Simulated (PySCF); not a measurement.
# How the electrostatic solvation energy scales with the dielectric constant

System: C$_{3}$H$_{6}$BF$_{2}$N, singlet, geometry from GFN2-xTB. Level: B3LYP/6-31G (PySCF). Sums are taken with unrounded values, so a last digit can differ.

IEF-PCM at a fixed geometry gives E(solvent) - E(gas) = -12.54 kcal/mol in water (ε = 78.3553). Other solvents: chloroform (ε = 4.7113), toluene (ε = 2.3741), n-hexane (ε = 1.8819).

### Question
Estimate the other solvents by scaling with f(ε) = (ε - 1)/(2ε + 1) (Onsager, for a dipole).

### Answer
f = 0.4905 for water; each estimate is -12.54 × f(ε)/0.4905.
| solvent | f(ε) | estimate (kcal/mol) | IEF-PCM run (kcal/mol) |
|---|---|---|---|
| chloroform | 0.3561 | -9.10 | -9.33 |
| toluene | 0.2390 | -6.11 | -6.41 |
| n-hexane | 0.1851 | -4.73 | -5.02 |
The scaling leaves out higher multipoles, the cavity's shape and the solute's polarisation. Cavity and dispersion terms are in neither column.
